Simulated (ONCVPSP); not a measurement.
**Er: ONCV pseudisation with PBE, fully relativistic reference atom.**

Input for ONCVPSP 4.0.1:

```
# ATOM AND REFERENCE CONFIGURATION
# atsym  z   nc   nv     iexc    psfile
  Er 68.00    9    3        4      upf
#
#   n    l    f
    1    0    2.00
    2    0    2.00
    2    1    6.00
    3    0    2.00
    3    1    6.00
    3    2   10.00
    4    0    2.00
    4    1    6.00
    4    2   10.00
    4    3   12.00
    5    0    2.00
    5    1    6.00
#
# PSEUDOPOTENTIAL AND OPTIMIZATION
# lmax
    3
#
#   l,   rc,      ep,       ncon, nbas, qcut
    0    1.40    0.00    3    8    4.00
    1    2.20    0.00    3    7    7.90
    2    2.15    0.03    3    7    4.00
    3    0.95    0.00    4    8   15.30
#
# LOCAL POTENTIAL
# lloc, lpopt,  rc(5),   dvloc0
    4    5    0.80    0.00
#
# VANDERBILT-KLEINMAN-BYLANDER PROJECTORs
# l, nproj, debl
    0    2    1.00
    1    1    1.10
    2    2    1.00
    3    2    4.00
#
# MODEL CORE CHARGE
# icmod, fcfact, rcfact
    0    0.00    0.00
#
# LOG DERIVATIVE ANALYSIS
# epsh1, epsh2, depsh
   -4.00    5.00    0.02
#
# OUTPUT GRID
# rlmax, drl
    6.00    0.01
#
# TEST CONFIGURATIONS
# ncnf
    4
# nvcnf
#   n    l    f
    4
    4    3   12.00
    5    0    2.00
    5    1    6.00
    6    0    2.00
#
    4
    4    3   12.00
    5    0    2.00
    5    1    6.00
    6    0    1.00
#
    3
    4    3   11.00
    5    0    2.00
    5    1    6.00
#
    4
    4    3   12.00
    5    0    1.00
    5    1    6.00
    6    0    2.00
#
```

Command:

```bash
oncvpspr.x < Er.dat > Er.out
```

The program printed (shortened: citation, most of the input echo, consistency checks and plot data are left out):

```
ONCVPSP  (Optimized Norm-Conservinng Vanderbilt PSeudopotential)
relativistic version 4.0.1

#   n    l    f        energy (Ha)
    1    0    2.00    -2.1065936D+03
    2    0    2.00    -3.5412760D+02
    2    1    6.00    -3.0359438D+02    -3.3729148D+02
    3    0    2.00    -7.9747502D+01
    3    1    6.00    -6.5289563D+01    -7.2367310D+01
    3    2   10.00    -5.1135525D+01    -5.2682201D+01
    4    0    2.00    -1.6150225D+01
    4    1    6.00    -1.1610118D+01    -1.3202033D+01
    4    2   10.00    -6.4730172D+00    -6.7621907D+00
    4    3   12.00    -6.2243678D-01    -6.6234992D-01
    5    0    2.00    -2.4331300D+00
    5    1    6.00    -1.4407809D+00    -1.6389006D+00

Reference configufation results
  iterations    26
  all-electron total energy (Ha)   -1.30990430D+04

Begin loop to  construct optimized pseudo wave functions
and semi-local pseudopoentials for all angular momenta

WARNING wellstate: negative energy specified for n= 6 l=  0
WARNING scattering state with energy  0.25000000
WARNING will be used for the first projector

   Wellstate for l =  0  n =  7 kap= -1
     eigenvalue =   0.2500
     asymptotic potential =   0.7500
     half-point radius =  4.4874

Calculating optimized projector #   1

 for l=   0

    Fraction of norm inside rc  0.679322
    Optimizing pswf for qcut=   3.99 a_B^-1,  ecut=   7.96 Ha
    Residual kinetic energy error=  3.17D-02 Ha

    Energy error per electron        Cutoff
         Ha          eV             Ha
         0.01000     0.27211       24.33
         0.00100     0.02721      100.07

Calculating optimized projector #   2

 for l=   0

    Fraction of norm inside rc  0.037083
    Optimizing pswf for qcut=   3.99 a_B^-1,  ecut=   7.96 Ha
    Residual kinetic energy error=  1.06D-02 Ha

    Energy error per electron        Cutoff
         Ha          eV             Ha
         0.01000     0.27211        8.12
         0.00100     0.02721       22.50
         0.00010     0.00272       68.11
         0.00001     0.00027      142.78

Calculating optimized projector #   1

 for l=   1

    Fraction of norm inside rc  0.890734
    Optimizing pswf for qcut=   7.89 a_B^-1,  ecut=  31.13 Ha
    Residual kinetic energy error=  4.06D-09 Ha

    Energy error per electron        Cutoff
         Ha          eV             Ha
         0.01000     0.27211        6.08
         0.00100     0.02721       15.81
         0.00010     0.00272       20.13
         0.00001     0.00027       23.51

Calculating optimized projector #   1

 for l=   1

    Fraction of norm inside rc  0.927352
    Optimizing pswf for qcut=   7.89 a_B^-1,  ecut=  31.13 Ha
    Residual kinetic energy error=  3.49D-09 Ha

    Energy error per electron        Cutoff
         Ha          eV             Ha
         0.01000     0.27211        6.68
         0.00100     0.02721       13.78
         0.00010     0.00272       19.32
         0.00001     0.00027       23.00

WARNING wellstate: moderately localized bound state found for n= 5 l=  2
WARNING scattering state with energy  0.05000000
WARNING will be used for the first projector

   Wellstate for l =  2  n =  6 kap= -3
     eigenvalue =   0.0500
     asymptotic potential =   0.5500
     half-point radius =  5.2127

   Wellstate for l =  2  n =  7 kap= -3
     eigenvalue =   1.0500
     asymptotic potential =   1.5500
     half-point radius =  4.6225

Calculating optimized projector #   1

 for l=   2

    Fraction of norm inside rc  0.177271
    Optimizing pswf for qcut=   3.99 a_B^-1,  ecut=   7.97 Ha
    Residual kinetic energy error=  1.51D-03 Ha

    Energy error per electron        Cutoff
         Ha          eV             Ha
         0.01000     0.27211        6.11
         0.00100     0.02721        8.85
         0.00010     0.00272       35.66
         0.00001     0.00027       55.39

Calculating optimized projector #   2

 for l=   2

    Fraction of norm inside rc  0.101660
    Optimizing pswf for qcut=   3.99 a_B^-1,  ecut=   7.97 Ha
    Residual kinetic energy error=  4.12D-03 Ha

    Energy error per electron        Cutoff
         Ha          eV             Ha
         0.01000     0.27211        6.97
         0.00100     0.02721        9.46
         0.00010     0.00272       18.60
         0.00001     0.00027       52.96

   Wellstate for l =  2  n =  5 kap=  2
     eigenvalue =   0.0300

   Wellstate for l =  2  n =  7 kap=  2
     eigenvalue =   0.5123

Calculating optimized projector #   1

 for l=   2

    Fraction of norm inside rc  0.505429
    Optimizing pswf for qcut=   3.99 a_B^-1,  ecut=   7.97 Ha
    Residual kinetic energy error=  2.24D-03 Ha

    Energy error per electron        Cutoff
         Ha          eV             Ha
         0.01000     0.27211        6.45
         0.00100     0.02721        9.80
         0.00010     0.00272       38.14
         0.00001     0.00027       66.99

Calculating optimized projector #   2

 for l=   2

    Fraction of norm inside rc  0.101422
    Optimizing pswf for qcut=   3.99 a_B^-1,  ecut=   7.97 Ha
    Residual kinetic energy error=  5.62D-03 Ha

    Energy error per electron        Cutoff
         Ha          eV             Ha
         0.01000     0.27211        7.27
         0.00100     0.02721        9.79
         0.00010     0.00272       19.32
         0.00001     0.00027       41.05

   Wellstate for l =  3  n =  6 kap= -4
     eigenvalue =   3.3776
     asymptotic potential =   3.8776
     half-point radius =  2.3689

Calculating optimized projector #   1

 for l=   3

    Fraction of norm inside rc  0.708135
    Optimizing pswf for qcut=  15.29 a_B^-1,  ecut= 116.88 Ha
    Residual kinetic energy error=  1.31D-03 Ha

    Energy error per electron        Cutoff
         Ha          eV             Ha
         0.01000     0.27211      103.54
         0.00100     0.02721      121.46
         0.00010     0.00272      294.22
         0.00001     0.00027      411.31

Calculating optimized projector #   2

 for l=   3

    Fraction of norm inside rc  0.037497
    Optimizing pswf for qcut=  15.29 a_B^-1,  ecut= 116.88 Ha
    Residual kinetic energy error=  8.72D-04 Ha

    Energy error per electron        Cutoff
         Ha          eV             Ha
         0.01000     0.27211       98.04
         0.00100     0.02721      116.28
         0.00010     0.00272      227.04
         0.00001     0.00027      360.41

   Wellstate for l =  3  n =  6 kap=  3
     eigenvalue =   3.3377

Calculating optimized projector #   1

 for l=   3

    Fraction of norm inside rc  0.721328
    Optimizing pswf for qcut=  15.29 a_B^-1,  ecut= 116.88 Ha
    Residual kinetic energy error=  1.37D-03 Ha

    Energy error per electron        Cutoff
         Ha          eV             Ha
         0.01000     0.27211      103.87
         0.00100     0.02721      124.92
         0.00010     0.00272      295.23
         0.00001     0.00027      409.52

Calculating optimized projector #   2

 for l=   3

    Fraction of norm inside rc  0.037354
    Optimizing pswf for qcut=  15.29 a_B^-1,  ecut= 116.88 Ha
    Residual kinetic energy error=  9.13D-04 Ha

    Energy error per electron        Cutoff
         Ha          eV             Ha
         0.01000     0.27211       98.33
         0.00100     0.02721      116.62
         0.00010     0.00272      230.49
         0.00001     0.00027      362.11

Construct Vanderbilt / Kleinmman-Bylander projectors

B matrix Hermiticity error, ll=  0  kap= -1
   1   2   -2.8363D-04

  Orthonormal projector coefficients  2.5943E+01  5.5646E+00

B matrix Hermiticity error, ll=  2  kap= -3
   1   2    4.6734D-05

  Orthonormal projector coefficients -1.2219E+01  5.8023E+00

B matrix Hermiticity error, ll=  2  kap=  2
   1   2   -9.7751D-05

  Orthonormal projector coefficients -9.6129E+00  5.6836E+00

B matrix Hermiticity error, ll=  3  kap= -4
   1   2   -7.9633D-04

  Orthonormal projector coefficients -2.1801E+01 -8.2836E+00

B matrix Hermiticity error, ll=  3  kap=  3
   1   2   -8.1346D-04

  Orthonormal projector coefficients -2.1978E+01 -8.3892E+00

 Orthonormal scalar projector coefficients, l =  1
  1.1047E+01  1.5815E-02

 Orthonormal spin-orbit projector coefficients, l =  1
 -8.5601E-01  4.0820E-01

 Orthonormal scalar projector coefficients, l =  2
 -1.1021E+01  5.7419E+00 -1.4292E-01  5.8356E-05

 Orthonormal spin-orbit projector coefficients, l =  2
 -1.7365E+00  6.7726E-01  6.7299E-02 -2.9636E-03

 Orthonormal scalar projector coefficients, l =  3
 -2.1877E+01 -8.3288E+00 -9.6059E-06 -1.5243E-06

 Orthonormal spin-orbit projector coefficients, l =  3
  5.2512E-02  2.9802E-02 -1.1511E-03 -1.6457E-04

Pseudoatom total energy -188.292086

Diagnostic tests using Vanderbilt-Kleinman-Bylander pseudopotentials
  relativistic with J = L +/- 1/2 projectors

   l  kap   rcore       rmatch      e in        delta e    norm test   slope test

   0  -1   1.4065523   1.4492583  -2.4331300   0.0004756   1.0002072   1.0006106
   0  -1   1.4065523   1.4492583   0.2500000  -0.0000043   1.0005908   1.0005908

   1  -2   2.2029490   2.2698353  -1.4407809  -0.0000028   0.9999956   1.0000007
   1   1   2.2029490   2.2698353  -1.6389006  -0.0000012   0.9999985   0.9999957

   2  -3   2.1508619   2.2161667   0.0500000  -0.0000753   1.0000774   1.0000774
   2   2   2.1508619   2.2161667  -0.4876856  -0.0001031   1.0000521   1.0000521
   2  -3   2.1508619   2.2161667   1.0500000   0.0000629   1.0001620   1.0001620
   2   2   2.1508619   2.2161667   1.0417771   0.0000533   1.0001957   1.0001957

   3  -4   0.9534263   0.9823744  -0.6224368  -0.0000217   1.0003179   1.0003637
   3   3   0.9534263   0.9823744  -0.6623499   0.0001233   1.0003769   1.0001504
   3  -4   0.9534263   0.9823744   3.3775632   0.0001279   1.0007577   1.0007577
   3   3   0.9534263   0.9823744   3.3732562   0.0001728   1.0007438   1.0007438

Diagnostic tests using Vanderbilt-Kleinman-Bylander pseudopotentials
  relativistic with scalar and spin-orbit non-local projectors

   l  kap   rcore       rmatch      e in        delta e    norm test   slope test

   0  -1   1.4065523   1.4492583  -2.4331300   0.0004756   1.0002072   1.0006106
   0  -1   1.4065523   1.4492583   0.2500000  -0.0000043   1.0005908   1.0005908

   1  -2   2.2029490   2.2698353  -1.4407809  -0.0000028   0.9999956   1.0000007
   1   1   2.2029490   2.2698353  -1.6389006  -0.0000012   0.9999985   0.9999957

   2  -3   2.1508619   2.2161667   0.0500000  -0.0001164   1.0000783   1.0000783
   2   2   2.1508619   2.2161667  -0.4876856  -0.0001411   1.0000564   1.0000564
   2  -3   2.1508619   2.2161667   1.0500000   0.0000327   1.0001505   1.0001505
   2   2   2.1508619   2.2161667   1.0417771   0.0000254   1.0001836   1.0001836

   3  -4   0.9534263   0.9823744  -0.6224368  -0.0000215   1.0003179   1.0003639
   3   3   0.9534263   0.9823744  -0.6623499   0.0001235   1.0003769   1.0001506
   3  -4   0.9534263   0.9823744   3.3775632   0.0001279   1.0007577   1.0007577
   3   3   0.9534263   0.9823744   3.3732562   0.0001728   1.0007438   1.0007438

Ghost test for J = L + 1/2

 Testing for bound ghosts
   n   l    E NL Schr. Eq   E Basis Diag.   E Cutoff

       0                      -10.028575    132.53  WARNING - GHOST(-)
   1   0       -2.432654       -2.432649    132.53

       1                       -5.425953     32.20  WARNING - GHOST(-)
   2   1       -1.440784       -1.440734     32.20

       2                       -7.148166     55.64  WARNING - GHOST(-)
   3   2       -0.490023       -0.486861     55.64

   4   3       -0.622459       -0.609278    427.48

 Testing for highly-localized positive-energy ghosts
       l    <radius>/rc     E Basis Diag.   E Cutoff

Ghost test for J = L - 1/2

 Testing for bound ghosts
   n   l    E NL Schr. Eq   E Basis Diag.   E Cutoff

       0                      -10.028575    132.53  WARNING - GHOST(-)
   1   0       -2.432654       -2.432649    132.53

       1                       -4.198468     32.20  WARNING - GHOST(-)
   2   1       -1.638902       -1.638787     32.20

       2                       -5.147537     55.64  WARNING - GHOST(-)
   3   2       -0.503006       -0.500283     55.64

   4   3       -0.662227       -0.650624    427.48

 Testing for highly-localized positive-energy ghosts
       l    <radius>/rc     E Basis Diag.   E Cutoff

Test configuration 0

   n   l kap    f        eae           eps        diff
   1   0  -1  2.0000-2106.59359511
   2   0  -1  2.0000 -354.12759756
   2   1  -2  4.0000 -303.59437684
   2   1   1  2.0000 -337.29147545
   3   0  -1  2.0000  -79.74750235
   3   1  -2  4.0000  -65.28956303
   3   1   1  2.0000  -72.36730988
   3   2  -3  6.0000  -51.13552509
   3   2   2  4.0000  -52.68220133
   4   0  -1  2.0000  -16.15022546
   4   1  -2  4.0000  -11.61011816
   4   1   1  2.0000  -13.20203334
   4   2  -3  6.0000   -6.47301724
   4   2   2  4.0000   -6.76219067
   4   3  -4  6.8571   -0.62243678   -0.62245851   -2.17E-05
   4   3   3  5.1429   -0.66234992   -0.66222666    1.23E-04
   5   0  -1  2.0000   -2.43313001   -2.43265440    4.76E-04
   5   1  -2  4.0000   -1.44078094   -1.44078373   -2.79E-06
   5   1   1  2.0000   -1.63890065   -1.63890185   -1.21E-06

    Total energies and differences
      AE_ref= -1.30990430E+04  AE_tst= -1.30990430E+04  dif=  0.00E+00
      PS_ref= -1.88292086E+02  PS_tst= -1.88292086E+02  dif=  5.68E-14
      PSP excitation error= -5.68E-14

Test configuration 1

   n   l kap    f        eae           eps        diff
   1   0  -1  2.0000-2106.06539218
   2   0  -1  2.0000 -353.60263672
   2   1  -2  4.0000 -303.06915184
   2   1   1  2.0000 -336.76594285
   3   0  -1  2.0000  -79.22616810
   3   1  -2  4.0000  -64.76821254
   3   1   1  2.0000  -71.84578133
   3   2  -3  6.0000  -50.61383725
   3   2   2  4.0000  -52.16043691
   4   0  -1  2.0000  -15.62759715
   4   1  -2  4.0000  -11.08682259
   4   1   1  2.0000  -12.67921768
   4   2  -3  6.0000   -5.94910177
   4   2   2  4.0000   -6.23843834
   4   3  -4  6.8571   -0.09772034   -0.09723809    4.82E-04
   4   3   3  5.1429   -0.13749969   -0.13683911    6.61E-04
   5   0  -1  2.0000   -1.90231244   -1.90250055   -1.88E-04
   5   1  -2  4.0000   -0.91320808   -0.91353858   -3.31E-04
   5   1   1  2.0000   -1.10961197   -1.11006902   -4.57E-04
   6   0  -1  2.0000   -0.14085970   -0.14084959    1.01E-05

    Total energies and differences
      AE_ref= -1.30990430E+04  AE_tst= -1.30997184E+04  dif= -6.75E-01
      PS_ref= -1.88292086E+02  PS_tst= -1.88966169E+02  dif= -6.74E-01
      PSP excitation error= -1.25E-03

Test configuration 2

   n   l kap    f        eae           eps        diff
   1   0  -1  2.0000-2106.30789557
   2   0  -1  2.0000 -353.84403705
   2   1  -2  4.0000 -303.31066348
   2   1   1  2.0000 -337.00756826
   3   0  -1  2.0000  -79.46618231
   3   1  -2  4.0000  -65.00823498
   3   1   1  2.0000  -72.08587192
   3   2  -3  6.0000  -50.85399208
   3   2   2  4.0000  -52.40062131
   4   0  -1  2.0000  -15.86812155
   4   1  -2  4.0000  -11.32761604
   4   1   1  2.0000  -12.91981837
   4   2  -3  6.0000   -6.19015216
   4   2   2  4.0000   -6.47942218
   4   3  -4  6.8571   -0.33926065   -0.33893370    3.27E-04
   4   3   3  5.1429   -0.37909050   -0.37859614    4.94E-04
   5   0  -1  2.0000   -2.14657292   -2.14650907    6.39E-05
   5   1  -2  4.0000   -1.15679186   -1.15703354   -2.42E-04
   5   1   1  2.0000   -1.35362726   -1.35393925   -3.12E-04
   6   0  -1  1.0000   -0.33285573   -0.33287677   -2.10E-05

    Total energies and differences
      AE_ref= -1.30990430E+04  AE_tst= -1.30994826E+04  dif= -4.40E-01
      PS_ref= -1.88292086E+02  PS_tst= -1.88731459E+02  dif= -4.39E-01
      PSP excitation error= -2.14E-04

Test configuration 3

   n   l kap    f        eae           eps        diff
   1   0  -1  2.0000-2107.26823521
   2   0  -1  2.0000 -354.82236834
   2   1  -2  4.0000 -304.28713962
   2   1   1  2.0000 -337.98216147
   3   0  -1  2.0000  -80.46734225
   3   1  -2  4.0000  -66.00927323
   3   1   1  2.0000  -73.08578699
   3   2  -3  6.0000  -51.85288796
   3   2   2  4.0000  -53.39903031
   4   0  -1  2.0000  -16.85967305
   4   1  -2  4.0000  -12.31325824
   4   1   1  2.0000  -13.90962235
   4   2  -3  6.0000   -7.16903780
   4   2   2  4.0000   -7.45991635
   4   3  -4  6.2857   -1.28170181   -1.28339797   -1.70E-03
   4   3   3  4.7143   -1.32424921   -1.32583898   -1.59E-03
   5   0  -1  2.0000   -3.00798153   -3.01348113   -5.50E-03
   5   1  -2  4.0000   -1.97128690   -1.97070107    5.86E-04
   5   1   1  2.0000   -2.18707273   -2.18799906   -9.26E-04

    Total energies and differences
      AE_ref= -1.30990430E+04  AE_tst= -1.30980829E+04  dif=  9.60E-01
      PS_ref= -1.88292086E+02  PS_tst= -1.87331374E+02  dif=  9.61E-01
      PSP excitation error= -5.92E-04

Test configuration 4

   n   l kap    f        eae           eps        diff
   1   0  -1  2.0000-2106.56399903
   2   0  -1  2.0000 -354.08169149
   2   1  -2  4.0000 -303.54955654
   2   1   1  2.0000 -337.24808633
   3   0  -1  2.0000  -79.68614152
   3   1  -2  4.0000  -65.22829370
   3   1   1  2.0000  -72.30673430
   3   2  -3  6.0000  -51.07552647
   3   2   2  4.0000  -52.62251309
   4   0  -1  2.0000  -16.09571943
   4   1  -2  4.0000  -11.55813697
   4   1   1  2.0000  -13.14820632
   4   2  -3  6.0000   -6.42245166
   4   2   2  4.0000   -6.71115970
   4   3  -4  6.8571   -0.56346662   -0.56732577   -3.86E-03
   4   3   3  5.1429   -0.60402186   -0.60791896   -3.90E-03
   5   0  -1  1.0000   -2.35930290   -2.35731699    1.99E-03
   5   1  -2  4.0000   -1.34202045   -1.34156226    4.58E-04
   5   1   1  2.0000   -1.55016112   -1.54959709    5.64E-04
   6   0  -1  2.0000   -0.39297360   -0.39283306    1.41E-04

    Total energies and differences
      AE_ref= -1.30990430E+04  AE_tst= -1.30975926E+04  dif=  1.45E+00
      PS_ref= -1.88292086E+02  PS_tst= -1.86842792E+02  dif=  1.45E+00
      PSP excitation error=  1.13E-03
```

Note: ghosts flagged at negative energy: s at -272.9 eV, p3/2 at -147.6 eV, d5/2 at -194.5 eV, p1/2 at -114.2 eV, d3/2 at -140.1 eV; no localised positive-energy state flagged. A true bound ghost makes a file unfit for plane-wave use.

The run took about 14 s on one core of a shared server CPU.
